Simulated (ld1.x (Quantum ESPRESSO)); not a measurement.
# Scattering properties, TM potential for F

```
Element                 : fluorine (F)
Generator               : ld1.x (Quantum ESPRESSO) 7.5
Type                    : norm-conserving Troullier–Martins (Kleinman–Bylander form)
Functional              : PBEsol
Relativity              : scalar-relativistic
Frozen core             : [He]
Valence charge          : 7
Reference configuration : 2s2 2p5
Partial waves           : 2s (bound): rc 0.70 bohr; 2p (bound): rc 0.90 bohr; 3d channel at 0.15 Ry: rc 0.75 bohr
Local potential         : all-electron potential smoothed inside 0.80 bohr (lloc = -1)
Core correction         : Bessel-smoothed model core, default radius (core density twice the valence density)
```

The phase is arctan(r·u′/u) with u = r·R(r), unwrapped; energies in Ry, scanned from -4 to 5 Ry. A pole is an energy at which the radial function vanishes at the test radius. The pseudo phase is shifted by a multiple of π to meet the all-electron one at the reference energy, and phase errors are pseudo minus all-electron; the curves can meet again beyond the range given. Levels narrower than the energy grid can be missing from the lists of poles.

| channel | radius (bohr) | reference energy (Ry) | poles, all-electron | poles, pseudo | unbroken range about the reference energy with phases within 0.05 rad | phase error 1 Ry above the reference energy (rad) |
| --- | --- | --- | --- | --- | --- | --- |
| s | 1.00 | -2.18 | none | none | the whole range | -0.000 |
| p | 1.00 | -0.81 | 4.54 | 4.62 | the whole range | +0.001 |
| d | 1.00 | 0.15 | none | none | the whole range | +0.000 |

Phases in the s channel:

```json
{"E (Ry)": "-4.00", "all-electron": "0.309", "pseudo": "0.308"}
{"E (Ry)": "-3.52", "all-electron": "0.098", "pseudo": "0.097"}
{"E (Ry)": "-3.04", "all-electron": "-0.142", "pseudo": "-0.143"}
{"E (Ry)": "-2.56", "all-electron": "-0.387", "pseudo": "-0.387"}
{"E (Ry)": "-2.08", "all-electron": "-0.610", "pseudo": "-0.610"}
{"E (Ry)": "-1.60", "all-electron": "-0.798", "pseudo": "-0.798"}
{"E (Ry)": "-1.12", "all-electron": "-0.947", "pseudo": "-0.948"}
{"E (Ry)": "-0.64", "all-electron": "-1.065", "pseudo": "-1.066"}
{"E (Ry)": "-0.16", "all-electron": "-1.158", "pseudo": "-1.159"}
{"E (Ry)": "0.32", "all-electron": "-1.233", "pseudo": "-1.234"}
{"E (Ry)": "0.80", "all-electron": "-1.293", "pseudo": "-1.295"}
{"E (Ry)": "1.28", "all-electron": "-1.343", "pseudo": "-1.345"}
{"E (Ry)": "1.76", "all-electron": "-1.386", "pseudo": "-1.388"}
{"E (Ry)": "2.24", "all-electron": "-1.422", "pseudo": "-1.424"}
{"E (Ry)": "2.72", "all-electron": "-1.453", "pseudo": "-1.456"}
{"E (Ry)": "3.20", "all-electron": "-1.480", "pseudo": "-1.483"}
{"E (Ry)": "3.68", "all-electron": "-1.504", "pseudo": "-1.508"}
{"E (Ry)": "4.16", "all-electron": "-1.526", "pseudo": "-1.530"}
{"E (Ry)": "4.64", "all-electron": "-1.546", "pseudo": "-1.550"}
```

Time and hardware: the run behind this took 1.7 s of wall time on one thread (processor not recorded).
